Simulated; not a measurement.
Neutral moscovium inside a hard spherical wall (all orbitals vanish at R), configuration held at [Rn] 5f14 6d10 7s2 7p3 and not refilled when levels cross. Method: scalar-relativistic Kohn-Sham, PBEsol, spin-polarised, spherical densities, finite nucleus; open shells are filled with parallel spins first; Fermi nuclear charge, rms radius 6.1 fm (estimated from 0.836 A^(1/3) + 0.57 fm); computed with a radial shooting solver on a logarithmic mesh with Libxc functionals. Eigenvalues in eV for spin up, with the zero of energy where the potential of the charges vanishes at infinity; a dash marks a level that is unbound or too diffuse for the functional's potential to be trusted. A positive occupied level is held by the wall or, in an anion where self-interaction has pushed it up, behind a barrier. The pressure on the wall is -dE/dV.

R (bohr)  E (hartree)  kinetic (hartree)    e(6p)    e(6d)    e(7s)   e(7p)  e(7d, empty)  e(6f, empty)  pressure (GPa)
free      -50415.4411          68402.583  -85.721  -21.676  -18.794  -4.825             -             -               0
10        -50415.4405          68402.589  -85.674  -21.629  -18.751  -4.787         1.643         4.312          0.0163
8         -50415.4351          68402.630  -85.427  -21.390  -18.537  -4.583         2.830         6.265           0.248
7         -50415.4224          68402.710  -85.039  -21.017  -18.209  -4.234         4.102         7.842            1.01
4         -50414.7124          68406.232  -78.203  -14.741  -12.456   4.847        24.168        22.287             153
2.5       -50405.9340          68444.615  -49.706   13.603   24.483  63.891        114.77        68.882            7340
2         -50386.3872          68520.981  -16.064   54.199   90.017  158.12        235.37        128.94           41100

Cost: 7 timed runs behind this took 0.66 to 0.85 s of wall time each (median 0.76 s), on one thread (processor not recorded).
